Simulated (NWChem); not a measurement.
Species: AlNH$_{3}$Cl$_{3}$; SMILES of its parts N.[Al]([Cl])([Cl])[Cl]

```xyz
8

Al     0.0000     0.0000     0.0129
Cl     0.6583    -1.9773     0.4102
Cl    -2.0415     0.4185     0.4102
Cl     1.3832     1.5587     0.4102
N      0.0000     0.0000    -2.0012
H      0.6353     0.7160    -2.3607
H     -0.9377     0.1922    -2.3607
H      0.3024    -0.9082    -2.3607
```
Atoms are numbered in this order, from 1.

Results from NWChem. The geometry was optimised at PBE0/def2-SVP. Level PBE/def2-SVPD: single points from the atomic guess with DIIS by default; each run changes one setting, and all converged runs end within 0.3 mHa of each other.

Which setting needs the most SCF iterations, or fails (DIIS on 20 Fock matrices; DIIS on 3 Fock matrices; no level shifting; level shift of 0.5 Ha throughout; defaults)?

level shift of 0.5 Ha throughout, with 14 against 9 for the defaults.
```csv
setting,SCF iterations
defaults,9
no level shifting,9
DIIS on 3 Fock matrices,8
DIIS on 20 Fock matrices,8
level shift of 0.5 Ha throughout,14
```
